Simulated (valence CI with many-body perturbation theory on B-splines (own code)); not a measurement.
The numbers below are computed, except where a source is named.
## Hyperfine factors and g values of Lv⁴⁵⁺

Method: relativistic CI+MBPT: three valence electrons over a frozen Dirac-Fock core [Xe] 4f14, radial functions for each j: 9 s, 9 p, 10 d, 8 f, 5 g, 3 h, 1 i, with the one-electron correlation potential Σ1, the two-electron term Σ2, the three-electron term Σ3, Breit, model QED; selected CI, second order for the rest (own B-spline code, finite nucleus).

The last digits are not significant, and no measured levels were compared; by estimate large intervals hold to a few tenths of a per cent, small ones and those within an open d or f shell to about a per cent. The list stops below the first excitations out of the core. Only levels of the ground parity were solved; by the run's estimate the other parity begins above the list, which can be wrong where configurations are misplaced. The start configuration was taken from a lighter ion of the sequence.

A/g_I is the dipole constant over the nuclear g factor μ/I (μ in nuclear magnetons, uniformly magnetised nucleus), B/Q the quadrupole constant per barn. Both hold the static response of the core; the bare values leave it out. Large factors of s and p1/2 electrons are usually good to 5 to 10 %; those of open d and f shells near neutrality can be off by tens of per cent, and small factors of p3/2, d and f electrons come from cancelling terms and can be off by a factor of two or in sign, in half-filled shells by more. B is blank for J = 1/2, where it vanishes, and for nearly pure S terms. Energies count from the lowest level.

Levels are named by their leading jj configuration (3d3/2^4 stands for four electrons in 3d with j = 3/2), which in mixed levels can hold well under half, so a name can repeat and another be missing. Letters in brackets count levels of one name in rising energy.

```
                    Level  E (cm⁻¹)      g  A/g_I (MHz)  A/g_I bare  B/Q (MHz/b)  B/Q bare
          (5d3/2^3) J=3/2         0  0.762        47300       48100       -42400    -39600
(5d3/2^2 5d5/2) J=5/2 [a]    383430  1.064        23100       26300       -23800    -22600
    (5d3/2^2 5d5/2) J=3/2    397570  1.156        16500       20700        -4250     -3830
    (5d3/2^2 5d5/2) J=9/2    413260  1.026        27100       30400        39300     34800
    (5d3/2^2 5d5/2) J=1/2    413370  1.775       -33800      -25100                       
    (5d3/2^2 5d5/2) J=7/2    414310  1.033        26300       29500        16500     14500
(5d3/2^2 5d5/2) J=5/2 [b]    480160  1.203        12800       17500        66500     60500
(5d3/2 5d5/2^2) J=7/2 [a]    791310  1.145        16200       19800       -10400     -9980
    (5d3/2 5d5/2^2) J=9/2    807190  1.132        18100       22000         5980      4380
(5d3/2 5d5/2^2) J=3/2 [a]    817330  1.098        21500       25400       -35800    -32700
    (5d3/2 5d5/2^2) J=1/2    825750  1.553       -19500      -13900                       
(5d3/2 5d5/2^2) J=5/2 [a]    826160  1.342         -775        3920        39100     35600
   (5d3/2 5d5/2^2) J=11/2    833470  1.086        21700       25200        76800     70300
(5d3/2 5d5/2^2) J=7/2 [b]    854970  1.077        22900       26500        17500     16700
(5d3/2 5d5/2^2) J=5/2 [b]    855970  1.072        23900       27800       -14100    -12900
(5d3/2 5d5/2^2) J=3/2 [b]    911490  0.849        42400       44800        52700     48500
```

Time and hardware: the calculation behind this took 78 s on one thread of Arm Neoverse V1. The host was shared with other jobs, which can slow a run.
